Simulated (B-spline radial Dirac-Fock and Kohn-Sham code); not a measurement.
# Db: non-radiative channels of the 4d5/2 vacancy

System: the Db atom, configuration 1s2 2s2 2p6 3s2 3p6 3d10 4s2 4p6 4d10 4f14 5s2 5p6 5d10 5f14 6s2 6p6 6d3 7s2 (predicted ground configuration).

The computed values come from a radial atomic solver: a relativistic independent-particle model: LDA orbitals of the hole state, radiative multipoles to third order, Auger rates from the Coulomb interaction with a continuum orbital, Dirac-Fock energies. Kinetic energies are configuration averages from the vacuum level; the two-hole energies are estimated from single-hole states.

```tsv
transition	kinetic energy (eV)	width (meV)	share (%)
N5-N7O3	104.1	879	13.5
N5-N6O5	241.9	785	12.0
N5-N7O4	245.5	918	14.0
N5-N7O5	266.1	1550	23.7
N5-N7P1	369.2	200	3.1
N5-N7P2	402.6	181	2.8
N5-N7O7	433.7	186	2.8
N5-O4O5	790.3	131	2.0
N5-O5O5	810.6	144	2.2
N5-O5O7	977.5	150	2.3
```

Coster-Kronig rates are the weakest part of this model and often come out 1.5 to 2.5 times too large. The listed channels hold 78 % of the non-radiative rate. Summed by principal shells, of 6.54 eV in all: NNO 71.1 %, NOO 17.7 %, NNP 9.3 %, NOP 1.5 %, NNQ 0.4 %.
